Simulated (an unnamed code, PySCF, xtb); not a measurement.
Pulling on the Si4–H5 bond in BeH4OSi (SMILES [BeH][O][SiH3]) (multiplicity 1 held, fragments rigid). Energies count from the point at 1.481 Å.
Geometry at that point (charge 0, multiplicity 1):
```xyz
7

Be    -1.5733    -0.9306     1.0320
H     -2.5663    -1.5179     1.6833
O     -0.5220    -0.3087     0.3424
Si     0.7004     0.4143    -0.4594
H      0.7902    -0.1299    -1.8341
H      1.9793     0.1660     0.2455
H      0.4603     1.8742    -0.5299
```

| level | energy at R = 4.740 Å (eV) | cost |
|---|---|---|
| GFN2-xTB | 4.446 | - |
| R-HF/3-21G | 7.701 | - |
| R-HF/6-31G* | 7.753 | - |
| U-HF/6-31G* | 3.409 | - |
| R-HF/cc-pV(T+d)Z | 7.387 | - |
| U-HF/cc-pV(T+d)Z | 3.382 | - |
| R-PBE/cc-pV(T+d)Z | 5.095 | ×1 |
| U-PBE/cc-pV(T+d)Z | 3.959 | - |
| R-r2SCAN/cc-pV(T+d)Z | 5.495 | ×2 |
| U-r2SCAN/cc-pV(T+d)Z | 4.025 | - |
| R-B3LYP/6-31G* | 5.730 | - |
| U-B3LYP/6-31G* | 4.145 | - |
| R-B3LYP/cc-pV(T+d)Z | 5.606 | ×1 |
| U-B3LYP/cc-pV(T+d)Z | 4.151 | - |
| R-wB97X-V/cc-pV(T+d)Z | 6.807 | ×2 |
| U-wB97X-V/cc-pV(T+d)Z | 4.243 | - |
| R-MP2/6-31G* | 5.281 | - |
| R-MP2/cc-pV(T+d)Z | 5.717 | - |
| U-MP2/cc-pV(T+d)Z | 4.097 | - |
| R-SCS-MP2/cc-pV(T+d)Z | 5.436 | - |
| U-SCS-MP2/cc-pV(T+d)Z | 4.233 | - |
| R-CCSD/cc-pV(T+d)Z | 4.675 | - |
| U-CCSD/cc-pV(T+d)Z | 4.202 | - |
| R-CCSD(T)/cc-pV(T+d)Z | 3.607 | ×20 |
| U-CCSD(T)/cc-pV(T+d)Z | 4.203 | - |
| CASSCF(2,2)/cc-pV(T+d)Z | 3.774 | - |
| SC-NEVPT2 on CASSCF(2,2)/cc-pV(T+d)Z | 4.029 | - |
| FIC-NEVPT4(SD) on CASSCF(2,2)/cc-pV(T+d)Z | 4.180 | - |
| FIC-MRCISD on CASSCF(2,2)/cc-pV(T+d)Z | 4.145 | - |
| FIC-MRCISD+Q on CASSCF(2,2)/cc-pV(T+d)Z | 4.204 | - |

The rows run from 3.382 (U-HF/cc-pV(T+d)Z) to 7.753 eV (R-HF/6-31G*). In cc-pV(T+d)Z the value moves R-HF 7.387, R-MP2 5.717, R-CCSD 4.675, R-CCSD(T) 3.607, a shift of -3.780 from R-HF to R-CCSD(T). At this stretch restricted coupled cluster breaks down: R-CCSD ends too high and R-CCSD(T) too low (U-CCSD(T) gives 4.203, FIC-MRCISD+Q 4.204), which is a failure of the method on a closed-shell reference and not the bond's true energy. The 4 U-functionals in cc-pV(T+d)Z without D3 or D4 span 0.284, from U-PBE to U-wB97X-V.

R- and RO- levels are restricted; in cc, def2 and unpolarised 6-31G sets they are followed outwards from rest. U- levels take the lowest unrestricted solution at each point, which mixes spins at long bonds. Active spaces are followed from a long bond inwards. Curves can end on different states.

Cores are frozen in the correlated methods. Rows in 3-21G, 6-31G* carry no dispersion term and start afresh at each structure (6-31G* with six Cartesian d functions). MP2/6-31G* freezes PySCF's default core, which is smaller on s-block atoms.

Doubts at one or more of the structures used: a restricted determinant that unrestricted orbitals would lower (R-HF/3-21G, R-HF/6-31G*, R-HF/cc-pV(T+d)Z, R-PBE/cc-pV(T+d)Z, R-r2SCAN/cc-pV(T+d)Z, R-B3LYP/6-31G*, R-B3LYP/cc-pV(T+d)Z, R-wB97X-V/cc-pV(T+d)Z, R-MP2/6-31G*, R-MP2/cc-pV(T+d)Z, R-SCS-MP2/cc-pV(T+d)Z, R-CCSD/cc-pV(T+d)Z, R-CCSD(T)/cc-pV(T+d)Z); a spin-contaminated determinant (U-HF/6-31G*, U-HF/cc-pV(T+d)Z, U-PBE/cc-pV(T+d)Z, U-r2SCAN/cc-pV(T+d)Z, U-B3LYP/6-31G*, U-B3LYP/cc-pV(T+d)Z, U-wB97X-V/cc-pV(T+d)Z, U-MP2/cc-pV(T+d)Z, U-SCS-MP2/cc-pV(T+d)Z, U-CCSD/cc-pV(T+d)Z, U-CCSD(T)/cc-pV(T+d)Z); other coupled-cluster roots lie near (R-CCSD/cc-pV(T+d)Z, R-CCSD(T)/cc-pV(T+d)Z); T1 above 0.05 (R-CCSD/cc-pV(T+d)Z, R-CCSD(T)/cc-pV(T+d)Z).

The values were computed with the unnamed code (Gaussian basis) for Hartree–Fock, density functionals and correlated methods; PySCF for 3-21G rows, 6-31G* rows; xtb for the GFN methods. Each number belongs to the level named beside it. The GFN methods have no spin term and hold the electronic entropy of 300 K.

Costs are rough ratios of core time to R-PBE/cc-pV(T+d)Z (about 4 s over the structures, on one shared machine); a dash marks a level with no comparable run of its own.

The unnamed code is an electronic-structure program.
